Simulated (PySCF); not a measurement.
C4H9ClGe.
Atom-mapped SMILES: `[CH3:1]/[C:2](=[CH:3]\[Cl:4])[CH2:5][GeH3:6]` (hydrogens: H7, H8, H9 on C1; H10 on C3; H11, H12 on C5; H13, H14, H15 on Ge6)

The calculation used PySCF 2.14.0, PBE0-D3(BJ)/def2-SVP geometry optimisation, gas phase.

Question: What internal coordinates does the optimisation give?

Answer: 
| bond | length (pm) | order |
| --- | --- | --- |
| C1–C2 | 149.6 | single |
| C2=C3 | 134.1 | double |
| C3–Cl4 | 173.0 | single |
| C2–C5 | 149.9 | single |
| C5–Ge6 | 197.5 | single |
| C1–H7, C1–H8, C1–H9 | 110.1 | single |
| C3–H10 | 109.2 | single |
| C5–H11, C5–H12 | 110.2 | single |
| Ge6–H13, Ge6–H14, Ge6–H15 | 154.0 | single |

Bonds in one row agree within 1 pm and their mean is given. Orders are formal, as drawn. A selection of angles:
| angle | degrees |
| --- | --- |
| C2–C1–H7 | 111.7 |
| C2–C1–H8 | 110.2 |
| H7–C1–H8 | 108.5 |
| H8–C1–H9 | 106.7 |
| C1–C2–C3 | 123.6 |
| C1–C2–C5 | 117.1 |
| C3–C2–C5 | 119.2 |
| C2–C3–Cl4 | 124.5 |
| C2–C3–H10 | 122.6 |
| Cl4–C3–H10 | 112.9 |
| C2–C5–Ge6 | 113.4 |
| C2–C5–H11 | 110.5 |
| Ge6–C5–H11 | 107.2 |
| H11–C5–H12 | 107.3 |
| C5–Ge6–H13 | 109.3 |
| C5–Ge6–H15 | 110.9 |
| H13–Ge6–H14 | 109.6 |

Dihedral angles: C1–C2–C3–Cl4 -1° (synperiplanar); C1–C2–C5–Ge6 75° (synclinal). The mirror-image conformer, all signs reversed, is as good.

Of the pairs four or more bonds apart, Cl4···H7 is among the closest relative to their van der Waals radii: 2.63 Å, 89 % of the sum of Bondi's values. The 3 C–C bonds span 1.341 Å (C2=C3, drawn double) to 1.499 Å (C2–C5, drawn single), a spread of 0.158 Å. Ge6 (germanium bonded to C and 3 H) is tetrahedral (angles from 108.7° to 110.9°).

Point group: C1 (no symmetry element, even within 0.4 Å). Not checked by PBE0-D3(BJ)/def2-SVP frequencies. The numbers are those of one conformer.

Timing: the PBE0-D3(BJ)/def2-SVP geometry optimisation behind this (15 atoms in its input) needed 61 s of wall time on one thread of Arm Neoverse V1, with a peak memory of 0.69 GiB. The host was shared, so the time is rough.
